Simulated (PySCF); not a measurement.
## Distorted geometries of [Cm(H2O)]3+

[Cm(H2O)]3+ (octet). PySCF 2.14.0, UKS PBE0, Cm Stuttgart RSC 1997 with ECP60, O def2-SVP, H def2-SVP; non-relativistic Hamiltonian with scalar-relativistic core potentials where named; density fitting; no spin-orbit coupling. Relaxed geometry:

```xyz
4

Cm    0.0000    0.0000    0.0248
O     0.0000    0.0000    2.2470
H     0.7825    0.0000    2.8718
H    -0.7825    0.0000    2.8718
```

Task: Order these distorted geometries by energy above the relaxed one, lowest first.
A.
```xyz
4

Cm    0.0273   -0.0502    0.0196
O    -0.0223    0.0507    2.2793
H     0.7251   -0.0446    2.8608
H    -0.7301    0.0441    2.8556
```
B.
```xyz
4

Cm    0.0754    0.0338   -0.0888
O    -0.0221   -0.1677    2.0936
H     0.7302    0.0015    3.1778
H    -0.7835    0.1323    2.8328
```
C.
```xyz
4

Cm   -0.0007   -0.0245   -0.0181
O     0.0164   -0.0002    2.2587
H     0.8115   -0.0278    2.8934
H    -0.8272    0.0525    2.8814
```

Result: C (0.08 eV), A (0.27 eV), B (1.56 eV).

Task: Which forces (eV/Å) act in the one that lies 1.56 eV up?

Result: 
```
Cm   0.02 -0.25  0.47
O    0.40  2.38  6.12
H   -1.45 -1.01 -3.91
H    1.03 -1.12 -2.67
```
Forces carry noise of the integration grid, about 0.01 to 0.03 eV/Å.

Open shells may have lower solutions than the one found.

Run times: 4 timed runs behind this (inputs of 4 atoms) took 3.6 to 35 s of wall time each, on 4 threads of Arm Neoverse V1. The hosts were shared, so the times are rough.
